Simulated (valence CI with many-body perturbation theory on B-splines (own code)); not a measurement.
# Hyperfine factors and g values of Cn XCVIII

Calculated by configuration interaction combined with many-body perturbation theory (CI+MBPT): five valence electrons over a frozen Dirac-Fock core [Ne], radial functions for each j: 11 s, 11 p, 10 d, 8 f, 5 g, 2 h, with the one-electron correlation potential Σ1, the two-electron term Σ2, the three-electron term Σ3, Breit, model QED; selected CI, second order for the rest, scaled by the run's own slope (own B-spline code, finite nucleus).

The last digits are not significant, and no measured levels were compared; by estimate large intervals hold to a few tenths of a per cent, small ones and those within an open d or f shell to about a per cent. Among the levels kept, up to 4000 cm⁻¹ of a level comes from second order outside the variational space, and about a tenth of that is noise between levels of different J, which matters for small intervals. The start configuration was taken from a lighter ion of the sequence.

A/g_I is the dipole constant over the nuclear g factor μ/I (μ in nuclear magnetons, uniformly magnetised nucleus), B/Q the quadrupole constant per barn. Both hold the static response of the core; the bare values leave it out. Large factors of s and p1/2 electrons are usually good to 5 to 10 %; those of open d and f shells near neutrality can be off by tens of per cent, and small factors of p3/2, d and f electrons come from cancelling terms and can be off by a factor of two or in sign, in half-filled shells by more. B is blank for J = 1/2, where it vanishes, and for nearly pure S terms. Energies count from the lowest level.

Levels are named by their leading jj configuration (3d3/2^4 stands for four electrons in 3d with j = 3/2), which in mixed levels can hold well under half, so a name can repeat and another be missing. Letters in brackets count levels of one name in rising energy.

| Level | E (× 10³ cm⁻¹) | g | A/g_I (MHz) | A/g_I bare | B/Q (MHz/b) | B/Q bare |
| --- | --- | --- | --- | --- | --- | --- |
| (3s^2 3p1/2^2 3p3/2) J=3/2 | 0.00 | 1.303 | 931000 | 920000 | 2160000 | 2140000 |
| (3s^2 3p1/2^2 3d3/2) J=3/2 | 3194.7 | 0.763 | 502000 | 531000 | 403000 | 411000 |
| (3s^2 3p1/2^2 3d5/2) J=5/2 | 7775.2 | 1.170 | 183000 | 193000 | 344000 | 345000 |
| (3s^2 3p1/2 3p3/2^2) J=3/2 | 23868 | 1.437 | -4740000 | -4670000 | 52700 | 52200 |
| (3s^2 3p1/2 3p3/2^2) J=5/2 | 23997 | 1.162 | 6620000 | 6530000 | -171 | -135 |
| (3s^2 3p1/2 3p3/2^2) J=1/2 | 24224 | 0.612 | 2.93e+07 | 2.89e+07 |  |  |
| (3s 3p1/2^2 3p3/2^2) J=5/2 | 26607 | 1.407 | 1.34e+07 | 1.32e+07 | 182000 | 179000 |
| (3s^2 3p1/2 3p3/2 3d3/2) J=3/2 [a] | 26881 | 1.075 | -7110000 | -6970000 | -298000 | -294000 |
| (3s^2 3p1/2 3p3/2 3d3/2) J=5/2 [a] | 26981 | 0.952 | 4960000 | 4910000 | -131000 | -124000 |
| (3s 3p1/2^2 3p3/2^2) J=1/2 | 26990 | 1.232 | 4.81e+07 | 4.73e+07 |  |  |
| (3s^2 3p1/2 3p3/2 3d3/2) J=1/2 [a] | 27067 | 0.869 | 1.79e+07 | 1.76e+07 |  |  |
| (3s^2 3p1/2 3p3/2 3d3/2) J=3/2 [b] | 27081 | 0.931 | 4590000 | 4540000 | -978000 | -971000 |
| (3s^2 3p1/2 3p3/2 3d3/2) J=7/2 | 27124 | 0.978 | 4810000 | 4750000 | 2550000 | 2530000 |
| (3s^2 3p1/2 3p3/2 3d3/2) J=5/2 [b] | 27620 | 1.117 | -1190000 | -1150000 | 2270000 | 2250000 |
| (3s^2 3p1/2 3p3/2 3d3/2) J=1/2 [b] | 27833 | 1.661 | 2.14e+07 | 2.10e+07 |  |  |
| (3s^2 3p1/2 3p3/2 3d3/2) J=3/2 [c] | 27898 | 1.174 | -4520000 | -4430000 | 110000 | 105000 |
| (3s 3p1/2^2 3p3/2 3d3/2) J=5/2 [a] | 29751 | 1.204 | 1.10e+07 | 1.09e+07 | 666000 | 657000 |
| (3s 3p1/2^2 3p3/2 3d3/2) J=3/2 [a] | 29771 | 1.172 | 2620000 | 2590000 | 119000 | 112000 |
| (3s 3p1/2^2 3p3/2 3d3/2) J=1/2 [a] | 29822 | 2.190 | 3.29e+07 | 3.23e+07 |  |  |
| (3s 3p1/2^2 3p3/2 3d3/2) J=7/2 | 29908 | 1.176 | 1.01e+07 | 9980000 | 2530000 | 2520000 |
| (3s 3p1/2^2 3p3/2 3d3/2) J=3/2 [b] | 30108 | 1.007 | 7140000 | 7040000 | -1020000 | -1010000 |
| (3s^2 3p1/2 3d3/2^2) J=5/2 | 30123 | 0.791 | 700000 | 722000 | 739000 | 736000 |
| (3s 3p1/2^2 3p3/2 3d3/2) J=1/2 [b] | 30286 | 0.531 | 1.43e+07 | 1.41e+07 |  |  |
| (3s 3p1/2^2 3p3/2 3d3/2) J=5/2 [b] | 30504 | 0.855 | -304000 | -270000 | 879000 | 878000 |
| (3s^2 3p1/2 3d3/2^2) J=1/2 | 31065 | 0.614 | 2.77e+07 | 2.73e+07 |  |  |
| (3s^2 3p1/2 3d3/2^2) J=3/2 | 31163 | 0.802 | -4860000 | -4750000 | -195000 | -192000 |
| (3s^2 3p1/2 3p3/2 3d5/2) J=7/2 [a] | 31381 | 1.284 | -2740000 | -2690000 | 2310000 | 2290000 |
| (3s^2 3p1/2 3p3/2 3d5/2) J=9/2 | 31529 | 1.152 | 3680000 | 3640000 | 2490000 | 2470000 |
| (3s^2 3p1/2 3p3/2 3d5/2) J=3/2 [a] | 31574 | 1.294 | -5520000 | -5420000 | -884000 | -874000 |
| (3s^2 3p1/2 3p3/2 3d5/2) J=5/2 [a] | 31621 | 1.076 | 5580000 | 5510000 | -1550000 | -1530000 |
| (3s^2 3p1/2 3p3/2 3d5/2) J=5/2 [b] | 31813 | 1.281 | -3130000 | -3080000 | -120000 | -117000 |
| (3s^2 3p1/2 3p3/2 3d5/2) J=7/2 [b] | 31875 | 1.117 | 4530000 | 4470000 | -244000 | -239000 |
| (3s^2 3p1/2 3p3/2 3d5/2) J=3/2 [b] | 32005 | 0.919 | 9460000 | 9330000 | 216000 | 215000 |
| (3s^2 3p1/2 3p3/2 3d5/2) J=1/2 | 32029 | 1.212 | -9910000 | -9750000 |  |  |
| (3s 3p1/2^2 3d3/2^2) J=3/2 | 33042 | 0.502 | -1.28e+07 | -1.25e+07 | 2900 | 3290 |
| (3s 3p1/2^2 3d3/2^2) J=5/2 | 33189 | 1.011 | 1.37e+07 | 1.35e+07 | -706 | -881 |
| (3s 3p1/2^2 3d3/2^2) J=1/2 | 33502 | 2.035 | 6.67e+07 | 6.56e+07 |  |  |
| (3s 3p1/2^2 3p3/2 3d5/2) J=9/2 | 34106 | 1.302 | 7840000 | 7720000 | 2490000 | 2470000 |
| (3s 3p1/2^2 3p3/2 3d5/2) J=5/2 | 34366 | 1.331 | 1.25e+07 | 1.23e+07 | -1220000 | -1210000 |
| (3s 3p1/2^2 3p3/2 3d5/2) J=7/2 [a] | 34462 | 1.255 | 5300000 | 5230000 | 927000 | 922000 |

A run of the calculation behind this took 2.8 min (wall time) on one thread of Arm Neoverse V1. The host was shared with other jobs, which can slow a run.
